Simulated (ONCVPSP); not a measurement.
# What one change does to a pseudopotential (uranium, ONCV)

```json
{"Element": "U (Z = 92)", "Generator": "ONCVPSP 4.0.1", "Type": "optimised norm-conserving Vanderbilt (ONCV)", "Functional": "Wu-Cohen", "Relativity": "scalar-relativistic", "Frozen core": "[Xe] 4f14 5d10", "Valence charge": "14", "Reference configuration": "5f3 6s2 6p6 6d1 7s2", "Partial waves": "6s+7s: rc 2.75 bohr, ncon 4, nbas 8, qcut 5.5 1/bohr, 2 projectors; 6p: rc 2.30 bohr, ncon 4, nbas 8, qcut 6.4 1/bohr, 3 projectors, debl 2.1 Ha; 6d: rc 2.90 bohr, ncon 4, nbas 8, qcut 3.4 1/bohr, 2 projectors, debl 2.9 Ha; 5f: rc 1.25 bohr, ncon 5, nbas 9, qcut 8 1/bohr, 3 projectors, debl 3 Ha", "Local potential": "polynomial inside 0.95 bohr (lpopt 5, dvloc0 6 Ha)", "Core correction": "none"}
```

All-electron outer shells of the reference configuration (Wu-Cohen, scalar-relativistic, ld1.x):

```json
{"shell": "5d", "level (eV)": "-98.93", "outermost node (bohr)": "0.43", "outermost maximum (bohr)": "0.80"}
{"shell": "6s", "level (eV)": "-47.88", "outermost node (bohr)": "0.78", "outermost maximum (bohr)": "1.35"}
{"shell": "6p", "level (eV)": "-23.23", "outermost node (bohr)": "0.89", "outermost maximum (bohr)": "1.61"}
{"shell": "7s", "level (eV)": "-4.27", "outermost node (bohr)": "1.75", "outermost maximum (bohr)": "3.46"}
{"shell": "5f", "level (eV)": "-3.33", "outermost node (bohr)": "0.44", "outermost maximum (bohr)": "1.07"}
{"shell": "6d", "level (eV)": "-2.35", "outermost node (bohr)": "1.07", "outermost maximum (bohr)": "2.41"}
```

Change: local potential polynomial inside 1.05 bohr (lpopt 5, dvloc0 0 Ha).

Cutoffs: the cutoffs (Ha) at which the residual kinetic energy of the hardest occupied pseudo-wave falls to 1 and 0.1 mHa per electron; they do not see the model core or the augmentation charge, which bear on the density cutoff. Errors are all-electron minus pseudo energies relative to the spin-unpolarised reference configuration.

Question: What does the change do?

Answer: The potential gets neither clearly harder nor softer (193 Ha and 219 Ha → 193 Ha and 219 Ha); the bound ghosts move from f, p, s to p, s; the errors of the 3 common tests hardly move. In the separable form a ghost depends on how the local part lies against the semilocal potential of the channel, so the choice of the local part can create or remove one.

```csv
quantity,base,changed
"cutoff, loose",193 Ha,193 Ha
"cutoff, tight",219 Ha,219 Ha
bound ghosts,"s, p, f","s, p"
GHOST(+) flags under 300 eV,d at 51.1 eV,d at 39.3 eV
tests with a reliable result,3 of 4,3 of 4
"error for 5f3 6s2 6p6 6d1 7s1, meV [ΔE 6.74 eV]",-4.3,-4.3
"error for 5f3 6s2 6p6 6d1 7s0, meV [ΔE 18.73 eV]",-12,-12
"error for 5f2 6s2 6p6 6d1 7s2, meV [ΔE 8.50 eV]",+57,+57
s: phases at 2.79 bohr within 0.05 rad from the reference energy up to (Ha; the scan ends near 5),2.6,2.5
p: phases at 2.33 bohr within 0.05 rad from the reference energy up to (Ha; the scan ends near 5),to the end of the scan,to the end of the scan
d: phases at 2.94 bohr within 0.05 rad from the reference energy up to (Ha; the scan ends near 5),1.4,1.3
f: phases at 1.27 bohr within 0.05 rad from the reference energy up to (Ha; the scan ends near 5),to the end of the scan,to the end of the scan
```

 A true bound ghost makes a file unfit for plane-wave use even where its test errors are small: the radial tests pick states by their node count and pass the ghost by.

The phases are scanned on a grid, which can step over a narrow ghost, so a range of agreement may be shorter than given.

Of two timed runs behind this, the shorter needed 6.8 s of wall time and the longer 7 s, on one thread (processor not recorded).
